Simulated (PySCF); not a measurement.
C3H5, SMILES C=[C]C (connectivity only; charge and spin as stated), charge +1, multiplicity 1. Atoms are numbered in the order given.

```xyz
8

C      0.0045     1.3691     0.0000
C     -0.0303     0.1057     0.0000
C     -0.0185    -1.2911     0.0000
H     -0.9276     1.9436     0.0000
H      0.9504     1.9176     0.0000
H      1.0768    -1.5063     0.0000
H     -0.4169    -1.7288    -0.9204
H     -0.4169    -1.7288     0.9204
```
Charge +1, spin multiplicity 1.

Coordinates come from a PBE0-D3(BJ)/def2-TZVP optimisation. The spin state was assumed, not searched. The isomer is the one that the SMILES or the coordinates give; other isomers of the formula were not compared.

All values below come from PySCF with PBE/def2-TZVPD.

ESP charges are fitted to the potential on shells at 1.4 to 2.0 van der Waals radii. Atomic charges (e):

```tsv
atom	ESP fit	meta-Löwdin	IAO
C1	-0.60	-0.22	-0.29
C2	0.52	0.36	0.36
C3	-0.50	-0.34	-0.45
H4	0.39	0.26	0.29
H5	0.38	0.26	0.29
H6	0.28	0.26	0.29
H7	0.27	0.22	0.25
H8	0.27	0.22	0.25
```
